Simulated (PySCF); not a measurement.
# Identify the compound

The spectra below were simulated for a compound C7H9FN2.

¹H NMR (400 MHz, computed): δ 7.45 (m, 1H), 7.41 (m, 1H), 6.61 (m, 1H), 6.28 (m, 1H), 4.20 (br s, 1H), 2.92 (br s, 1H), 2.64 (s, 3H).

¹³C{¹H} NMR (computed): δ 174.0 (C), 155.0 (C), 136.6 (CH), 111.5 (CH), 110.0 (CH), 101.8 (CH), 40.4 (CH3).

PySCF calculation with σ from GIAO-PBE0/pcSseg-1 and GFN2-xTB structure; a single conformation, equivalent nuclei averaged, non-relativistic, no solvent.

References, each an isolated molecule treated in the same way: ¹H, ¹³C against TMS.

Q: Deduce the structure.

A: 
Rings plus π bonds: 4 (1 ring in the answer). 7 carbon signals for 7 carbons: no two carbons are equivalent. Carbon types of the structure: 2 × C, 4 × CH, 1 × CH3, leaving 2 H on heteroatoms. δC 174.0: aromatic carbon bearing fluorine; the electronegative substituent deshields the carbon that carries it. δC 155.0: aromatic carbon bearing nitrogen; the electronegative substituent deshields the carbon that carries it. δC 136.6, 111.5, 110.0, 101.8: aromatic CH. δC 40.4: methyl carbon bonded to N; pulled downfield by the heteroatom. δH 7.45, 7.41, 6.61, 6.28: hydrogen on an aromatic CH. δH 4.20, 2.92: hydrogen on a nitrogen bonded to O or N; exchangeable; this is the value without hydrogen bonding to other molecules. δH 2.64: hydrogen on a methyl carbon bonded to N; its carbon carries N, hence the downfield position.

These data were computed for `c1cc(NNC)cc(F)c1`.

The data come from this structure; uniqueness wasn't tested.

OH/NH shifts are gas-phase values; hydrogen bonding in solution moves them, usually downfield. Splittings by ¹⁹F in the carbon and heteronuclear signals aren't shown, as no couplings were computed. Shifts are as computed. Against solution values, carbons near 30 ppm lie about +3 ppm off and those near 130 ppm about +5 ppm. Of 1211 compounds with measured shifts, 218 miss one by over three times the rms of a fit or turn the order of signals round; such compounds aren't used in these exercises. Multiplicities follow the n + 1 count of equivalent neighbours, as no J values were calculated; m marks all less simple cases, F and P coupling included.

Time and hardware: the PBE0/pcSseg-1 NMR shielding run behind this (19 atoms in its input) took 71 s on one thread (processor not recorded).
